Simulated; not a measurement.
Abstraction of Cl: GeH3Cl + SiHCl2 → GeH3 + SiHCl3

Species: GeH3Cl (chlorogermane) `[Cl][GeH3]`, singlet; SiHCl2 `Cl[SiH]Cl`, doublet; GeH3 `[GeH3]`, doublet; SiHCl3 (trichlorosilane) `Cl[SiH](Cl)Cl`, singlet. A radical takes Cl: the energy is the difference in strength between the Ge–Cl bond broken and the Si–Cl bond made.

Shapes, held fixed at every level: PBE0-D4/def2-TZVP. Programs: an electronic-structure code. The zero-point and thermal change to 298 K, harmonic and unscaled (PBE0-D4/def2-TZVP), is -1.9 kJ/mol.

```json
{"level": "MP2/def2-SVP", "kind": "perturbation theory", "ΔH(298 K) (kJ/mol)": "-60.0", "less CCSD(T)/def2-TZVPP": "-6.5", "core time (sum over the molecules)": "–"}
{"level": "PBE-D4/def2-TZVPP", "kind": "GGA", "ΔH(298 K) (kJ/mol)": "-44.9", "less CCSD(T)/def2-TZVPP": "+8.6", "core time (sum over the molecules)": "15 s"}
{"level": "r2SCAN-D4/def2-TZVPP", "kind": "meta-GGA", "ΔH(298 K) (kJ/mol)": "-50.2", "less CCSD(T)/def2-TZVPP": "+3.3", "core time (sum over the molecules)": "34 s"}
{"level": "wB97X-V/def2-TZVPP", "kind": "range-separated hybrid", "ΔH(298 K) (kJ/mol)": "-51.8", "less CCSD(T)/def2-TZVPP": "+1.7", "core time (sum over the molecules)": "52 s"}
{"level": "B2PLYP/def2-TZVPP", "kind": "double hybrid", "ΔH(298 K) (kJ/mol)": "-49.5", "less CCSD(T)/def2-TZVPP": "+4.0", "core time (sum over the molecules)": "29 s"}
{"level": "CCSD(T)/def2-SVP", "kind": "coupled cluster or CI", "ΔH(298 K) (kJ/mol)": "-56.4", "less CCSD(T)/def2-TZVPP": "-2.9", "core time (sum over the molecules)": "12 s"}
{"level": "CCSD(T)/def2-TZVPP", "kind": "coupled cluster or CI", "ΔH(298 K) (kJ/mol)": "-53.5", "less CCSD(T)/def2-TZVPP": "0.0", "core time (sum over the molecules)": "2.1 min"}
```

The highest level, CCSD(T)/def2-TZVPP, gives ΔH(298 K) = -53.5 kJ/mol; the levels span -60.0 to -44.9. The column of differences is taken from that level and isn't an error. No measured value is set beside it here. Open shells run unrestricted. Relativity is left out for Ge. Outer-core shells of Ge are correlated, in sets that cover them unevenly. Core time is wall time times threads, on shared x86 and Arm servers, and rough.

Time and hardware: 28 timed runs behind this (inputs of 4 to 5 atoms) took 0.65 to 53 s of wall time each (median 2.4 s), on 2 to 4 threads of Arm Neoverse V2 (where recorded). Among them: CCSD(T)/def2-SVP single point (4 runs), 0.65 to 1.7 s each; PBE-D4/def2-TZVPP single point (4 runs), 0.7 to 2.5 s each; r2SCAN-D4/def2-TZVPP single point (4 runs), 1.5 to 7.5 s each; wB97X-V/def2-TZVPP single point (4 runs), 2 to 11 s each; CCSD(T)/def2-TZVPP single point (4 runs), 2.8 to 48 s each; PBE0-D4/def2-TZVP vibrational analysis (4 runs), 6.5 to 53 s each. This isn't a like-for-like benchmark. Some hosts were shared with other jobs. The program was a development build.
